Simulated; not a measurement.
`C[SiH](N)C=N` and `C[SiH](N)[SiH2]O` differ in one atom or group.

PBE0-D4/def2-TZVP geometries, multiplicity 1. Each molecule was computed in one conformer, which needn't be the lowest.

```csv
property,`C[SiH](N)C=N`
size of the dipole moment (ωB97M-V/def2-TZVPP) / D,3.19
LUMO energy (PBE/def2-TZVPP) / eV,-1.67
HOMO energy (PBE/def2-TZVPP) / eV,-5.38
size of the dipole moment (PBE/def2-TZVPP) / D,3.08
HOMO energy (B3LYP/def2-TZVPP) / eV,-6.59
LUMO energy (PBE0/def2-TZVPP) / eV,-0.59
```

Problem. Give the same properties after the change, and the shifts. (An estimate is asked.)

Solution. Computed: 
```tsv
property	`C[SiH](N)[SiH2]O`	shift
size of the dipole moment (ωB97M-V/def2-TZVPP) / D	2.89	-0.30
LUMO energy (PBE/def2-TZVPP) / eV	-1.10	0.57
HOMO energy (PBE/def2-TZVPP) / eV	-6.01	-0.63
size of the dipole moment (PBE/def2-TZVPP) / D	2.84	-0.24
HOMO energy (B3LYP/def2-TZVPP) / eV	-7.06	-0.47
LUMO energy (PBE0/def2-TZVPP) / eV	-0.26	0.33
```

With PBE0 the HOMO falls by 0.45 eV and the LUMO rises by 0.33 eV, so the gap widens by about 0.78 eV. PBE moves the HOMO by -0.63 eV and ωB97M-V by -0.25 eV. The zero-point energy changes by 2.3 kJ/mol with +3 modes. Dipoles are sizes alone; their direction can turn.

Positive LUMOs are unbound, so they and the gaps depend on the basis.

B3LYP here is the variant with VWN-RPA as its local correlation; programs differ in this.

Wall-clock times of runs on species here (13 to 14 atoms): PBE0-D4/def2-TZVPP single point (2 runs), 2.8 to 3.2 s each; B97M-V/def2-TZVPP single point (2 runs), 6 to 8.5 s each; PBE0-D4/def2-TZVP relaxation (2 runs), 34 to 71 s each; PBE0-D4/def2-TZVP vibrational analysis (2 runs), 2.8 min each. They ran on 4 threads of Arm Neoverse V2 or Intel Xeon Platinum 8488C. The hosts were shared, and the program was a development build.
